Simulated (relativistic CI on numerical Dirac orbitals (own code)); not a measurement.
What each ingredient does to the levels of Sg103+

Base calculation: Dirac-Coulomb-Breit CI, orbitals from a KLI potential per configuration, QED by a radiative potential, unscaled Slater integrals.

Configuration list (outside the closed core 1s2): 2s, 2p, 3s, 3p, 3d, 4s, 4p, 4d, 4f, 5s, 5p, 5d, 5f, 5g, 6s, 6p, 6d. Levels of other configurations are missing.

Variants: (1) valence Slater integrals scaled by 0.9; (2) QED terms removed. Shifts of the energy above 2s ²S1/2, in eV, for the lowest level and the first level of each name with at least 55 % of one term (blank where a level changes its place among those of its configuration and J or its character, or is not in the variant):

```csv
Level,Base,Δ(1),Δ(2)
2s ²S1/2,0.0,0.0,0.0
2p ²P°1/2,332.7,0.0,+61.2
2p ²P°3/2,8960.2,0.0,+66.9
3s ²S1/2,27322.0,0.0,+62.4
3p ²P°1/2,27400.7,0.0,+80.8
3p ²P°3/2,29982.5,0.0,+81.3
3d ²D3/2,29989.2,0.0,+87.0
3d ²D5/2,30571.6,0.0,+86.0
4s ²S1/2,36443.2,0.0,+77.2
4p ²P°1/2,36473.1,0.0,+84.7
4p ²P°3/2,37543.0,0.0,+84.8
4d ²D3/2,37546.2,0.0,+87.1
4f ²F°5/2,37794.4,0.0,+87.5
4d ²D5/2,37794.9,0.0,+86.7
```

At this charge energies of transitions that change n are usually good to better than 1 %, and those within a shell (Δn = 0) to a few per cent.

Ionisation energy from the two ground configurations alone: base 47191.6 eV; QED terms removed 47279.2 eV.

Timing: 3 timed runs behind this took 0.24 to 1.2 s of wall time each, on one thread (processor not recorded).
